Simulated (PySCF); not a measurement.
C9H8F2.
SMILES with atom numbers: `[F:1][CH:2]([F:3])[C:4]1=[CH:5]/[CH:6]=[CH:7]\[CH:8]=[CH:9]/[CH:10]=[CH:11]\1`

Structure used (GFN2-xTB), in Å, numbered top down from 1:
```
atom  x, y, z in Å
F1     3.4028   -0.4551   -0.3579
C2     2.4566   -0.2508    0.6013
F3     2.9397    0.7350    1.3935
C4     1.1250    0.0963   -0.0184
C5     0.5823    1.3005    0.1341
C6    -0.6814    1.7413   -0.4564
C7    -1.8630    1.1645   -0.2697
C8    -2.1202   -0.0244    0.5471
C9    -1.5683   -1.2194    0.3731
C10   -0.6018   -1.5657   -0.6725
C11    0.5784   -0.9893   -0.8537
H12    2.4072   -1.1726    1.2063
H13    1.1109    2.0561    0.7037
H14   -0.6177    2.6641   -1.0204
H15   -2.7512    1.6244   -0.6879
H16   -2.8842    0.1048    1.3053
H17   -1.8876   -2.0525    0.9884
H18   -0.8896   -2.3995   -1.3021
H19    1.2525   -1.3487   -1.6214
```

NICS = −σ at a ghost point: NICS(0) at the centroid of the ring atoms, NICS(1) 1 Å to either side along the normal of their mean plane, zz for the tensor component along that normal. Level: GIAO PBE0/pcSseg-1 (PySCF, non-relativistic, gas phase) on the GFN2-xTB geometry, one conformer.

Ring bond lengths (Å), with Mayer bond orders in brackets: C4–C5 1.330 (1.84), C5–C6 1.463 (1.07), C6–C7 1.328 (1.89), C7–C8 1.465 (1.06), C8–C9 1.328 (1.89), C9–C10 1.465 (1.05), C10–C11 1.326 (1.90), C11–C4 1.475 (1.02).

Task: What do the NICS probes read (ppm)?

Result: 
```
                     ring                                                    type  NICS(0)  NICS(1), two faces  NICS(1)zz, two faces  rms pucker (Å)  centre to ring atoms, mean (Å)
C4–C5–C6–C7–C8–C9–C10–C11  8-membered carbocycle; formal bonds 4 double, 4 single      1.5         -2.3 / -2.5             4.5 / 4.9            0.42                            1.71
```

Task: What can be read from them?

Result: 
- C4–C5–C6–C7–C8–C9–C10–C11: mean NICS(1)zz 4.7 ppm, deshielded. The ring is puckered (0.42 Å rms).

Task: What does the geometric index give? HOMA = 1 − mean of α(R − Ropt)² over the ring bonds, with Krygowski's 1993 parameters (CC: Ropt 1.388 Å, α 257.7 Å⁻²).

Result: 
- C4–C5–C6–C7–C8–C9–C10–C11: HOMA -0.27 = 1 − EN − GEO, with mean bond length 1.397 Å, EN = α(Ropt − mean)² = 0.023 and GEO = α × variance = 1.252.

Task: What is the mean of the two in-plane components of NICS at the second NICS(1) probe listed for ring C4–C5–C6–C7–C8–C9–C10–C11, 1 Å off the ring?

Result: The isotropic value is a third of the trace: (3 × -2.5 − (4.9))/2 = -6.2 ppm.

Task: Give the inner angles of the rings and the Hirshfeld charges of the ring atoms.

Result: 
- C4–C5–C6–C7–C8–C9–C10–C11: C4 125.5° (-0.023 e), C5 125.4° (-0.040 e), C6 125.5° (-0.043 e), C7 125.9° (-0.042 e), C8 125.8° (-0.044 e), C9 125.5° (-0.046 e), C10 125.6° (-0.039 e), C11 124.9° (-0.051 e); sum 1004.1° against 1080° for a flat convex ring.

Task: What are the shieldings of the ring atoms and their hydrogens in the same run (means over atoms taken as equivalent)?

Result: 
| atoms | environment | σ isotropic (ppm) | principal values of the symmetric part, first atom (ppm) |
| --- | --- | --- | --- |
| C4 | fully substituted alkene carbon | 40.3 | -65.9, 53.8, 133.0 |
| C5 | alkene CH carbon | 46.5 | -59.9, 46.0, 153.4 |
| C6 | alkene CH carbon | 46.9 | -61.3, 55.9, 146.2 |
| C7 | alkene CH carbon | 45.5 | -63.2, 53.3, 146.6 |
| C8 | alkene CH carbon | 45.6 | -64.3, 54.2, 147.0 |
| C9 | alkene CH carbon | 45.9 | -64.5, 55.6, 146.4 |
| C10 | alkene CH carbon | 42.1 | -71.4, 51.1, 146.7 |
| C11 | alkene CH carbon | 48.1 | -62.8, 60.0, 147.0 |
| H13 | vinylic hydrogen | 25.02 | 22.4, 24.2, 28.5 |
| H14 | vinylic hydrogen | 25.41 | 23.6, 25.8, 26.9 |
| H15 | vinylic hydrogen | 25.49 | 23.7, 25.5, 27.4 |
| H16 | vinylic hydrogen | 25.53 | 23.6, 25.6, 27.3 |
| H17 | vinylic hydrogen | 25.49 | 23.5, 26.0, 27.0 |
| H18 | vinylic hydrogen | 25.32 | 23.5, 25.1, 27.3 |

The list is cut; further classes of hydrogen are left out.

Time: 45 s of wall time; peak memory 1.0 GiB. Hardware: an AMD EPYC 7R43 with one thread, no GPU, shared host with 256 logical CPUs at a one-minute load of 111. This is the whole shielding run at PBE0/pcSseg-1, SCF included.
